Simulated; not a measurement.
Input file for In2(mu-Cl)2(Me)4 (C4H12Cl2In2), SMILES [CH3][In]([CH3])[Cl].[CH3][In]([CH3])[Cl] (of the two monomers; the molecule is their bridged dimer), neutral, multiplicity 1, PBE/def2-SVPD. Geometry optimised at PBE0-D3(BJ)/def2-SVP. The isomer is the one that the SMILES or the coordinates give; other isomers of the formula were not compared. The def2 effective core potentials stand for the cores of In; spin–orbit coupling is left out.

Input:
```yaml
crystal:
  periodic: [false, false, false]
  atoms:
    - {symbol: In, position_ang: [1.86416301, -0.03717919, 0.04215008]}
    - {symbol: In, position_ang: [-1.86440586, 0.03709947, 0.02323558]}
    - {symbol: Cl, position_ang: [0.03821137, 1.79093139, -0.24346557]}
    - {symbol: C, position_ang: [2.16037613, -0.06991862, 2.16425509]}
    - {symbol: H, position_ang: [2.26201795, -1.10946446, 2.50653531]}
    - {symbol: H, position_ang: [1.28018805, 0.38347947, 2.64059984]}
    - {symbol: H, position_ang: [3.05787982, 0.49524040, 2.45210611]}
    - {symbol: C, position_ang: [2.84212332, -0.03740107, -1.86264852]}
    - {symbol: H, position_ang: [3.83767929, -0.49912356, -1.80572552]}
    - {symbol: H, position_ang: [2.94112801, 0.99750893, -2.21939040]}
    - {symbol: H, position_ang: [2.21753459, -0.60316635, -2.56745626]}
    - {symbol: Cl, position_ang: [-0.03589903, -1.79020405, -0.24926975]}
    - {symbol: C, position_ang: [-2.18240283, 0.06376884, 2.14233868]}
    - {symbol: H, position_ang: [-3.09291545, -0.48626742, 2.41841454]}
    - {symbol: H, position_ang: [-2.26838398, 1.10347800, 2.48846433]}
    - {symbol: H, position_ang: [-1.31535276, -0.40782682, 2.62514745]}
    - {symbol: C, position_ang: [-2.82267012, 0.04263667, -1.89123176]}
    - {symbol: H, position_ang: [-3.02475239, -0.99185850, -2.20302591]}
    - {symbol: H, position_ang: [-2.14017517, 0.51052374, -2.61378635]}
    - {symbol: H, position_ang: [-3.76681765, 0.60450270, -1.86556073]}
basis:
  gaussian:
    orbitals: def2-SVPD
hamiltonian:
  xc: {name: PBE}
```

Output:

```
WARN dft: RAYON_NUM_THREADS=2 ignored (pool sized by the plan → 2); use --threads N
Functional definition: PBE
integrals: 0.50 GiB planned
2702 factors; their error is unknown
mean field: 2.54 GiB planned
mean field evaluation 1: about -39682.3355 eV, gradient 1.1e2 eV
mean field evaluation 2: about -39633.1400 eV, gradient 1.6e2 eV
mean field evaluation 4: about -39713.2924 eV, gradient 1.3e1 eV
mean field evaluation 8: about -39713.7543 eV, gradient 1.3e-1 eV
mean field evaluation 16: about -39713.6701 eV, gradient 4.3e-4 eV
mean field -39713.67007380 eV, -1459.4504563197 hartree, gradient 5.7e-5 eV, S^2 0.000000; 0 other end points of the search recorded, 0 dependent functions left out
reference -39713.67016377 eV, -1459.4504596260 hartree; 56, 56 occupied and 238, 238 virtual orbitals, 2702 factors
Total energy: -39713.67016377 eV, -1459.4504596260 hartree
```

The run converged.

Cost: very roughly 19 core-seconds.
